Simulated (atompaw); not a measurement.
# Logarithmic derivatives: niobium, PAW (atompaw)

- Element: Nb
- Generator: atompaw 4.2.0.5
- Type: PAW
- Functional: PBE
- Relativity: scalar-relativistic
- Frozen core: [Kr]
- Valence charge: 5
- Reference configuration: 4d4 5s1 5p0
- Partial waves: 5s (bound): rc 3.00 bohr; 5s channel at 0.05 Ry: rc 3.00 bohr; 5p (bound, empty): rc 1.60 bohr; 5p channel at 3.35 Ry: rc 3.00 bohr; 4d (bound): rc 3.00 bohr; 4d channel at 0.15 Ry: rc 3.00 bohr
- Local potential: ultrasoft scheme with l = 3 at 0 Ry, radius 2.10 bohr
- Core correction: smooth core density matched at 2.50 bohr
- Augmentation charge: sinc compensation charge, radius 2.55 bohr; PAW radius 3.00 bohr; waves and projectors: custom polynom2 7 10 vanderbiltortho

The phase is arctan(r·u′/u) with u = r·R(r), unwrapped; energies in Ry, scanned from -2 to 5 Ry. A pole is an energy at which the radial function vanishes at the test radius. The pseudo phase is shifted by a multiple of π to meet the all-electron one at the reference energy, and phase errors are pseudo minus all-electron; the curves can meet again beyond the range given. Levels narrower than the energy grid can be missing from the lists of poles.

Problem. For each channel, where are the poles, and over which energies does the pseudopotential scatter like the atom?

Solution.

| channel | radius (bohr) | reference energy (Ry) | poles, all-electron | poles, pseudo | unbroken range about the reference energy with phases within 0.05 rad | phase error 1 Ry above the reference energy (rad) |
| --- | --- | --- | --- | --- | --- | --- |
| s | 3.02 | -0.29 | 1.54 | 1.54 | below 3.2 | -0.000 |
| p | 3.02 | -0.08 | 2.53 | 2.49 | below 4.2 | -0.021 |
| d | 3.02 | -0.22 | 0.12, 4.41 | 0.12 | below 1.6 | +0.001 |

Note: ghost states, extra bound levels that the all-electron valence spectrum of the same l lacks: p at -48.1 eV, s at -30.5 eV. A true bound ghost makes a file unfit for plane-wave use. The 5p radius (1.60 bohr) lies inside the outermost node of the all-electron wave (1.63 bohr), which a nodeless pseudo-wave cannot match soundly.

Phases in the s channel:

```json
{"E (Ry)": "-2.00", "all-electron": "1.282", "pseudo": "1.285"}
{"E (Ry)": "-1.52", "all-electron": "1.214", "pseudo": "1.214"}
{"E (Ry)": "-1.04", "all-electron": "1.078", "pseudo": "1.078"}
{"E (Ry)": "-0.56", "all-electron": "0.684", "pseudo": "0.684"}
{"E (Ry)": "-0.08", "all-electron": "-0.568", "pseudo": "-0.568"}
{"E (Ry)": "0.40", "all-electron": "-1.248", "pseudo": "-1.248"}
{"E (Ry)": "0.88", "all-electron": "-1.448", "pseudo": "-1.449"}
{"E (Ry)": "1.36", "all-electron": "-1.544", "pseudo": "-1.545"}
{"E (Ry)": "1.84", "all-electron": "-1.607", "pseudo": "-1.610"}
{"E (Ry)": "2.32", "all-electron": "-1.661", "pseudo": "-1.667"}
{"E (Ry)": "2.80", "all-electron": "-1.718", "pseudo": "-1.735"}
{"E (Ry)": "3.28", "all-electron": "-1.796", "pseudo": "-1.852"}
{"E (Ry)": "3.76", "all-electron": "-1.935", "pseudo": "-2.226"}
{"E (Ry)": "4.24", "all-electron": "-2.311", "pseudo": "-3.965"}
{"E (Ry)": "4.72", "all-electron": "-3.546", "pseudo": "-4.496"}
```

The atompaw run behind this took 4.6 s on one thread (processor not recorded).
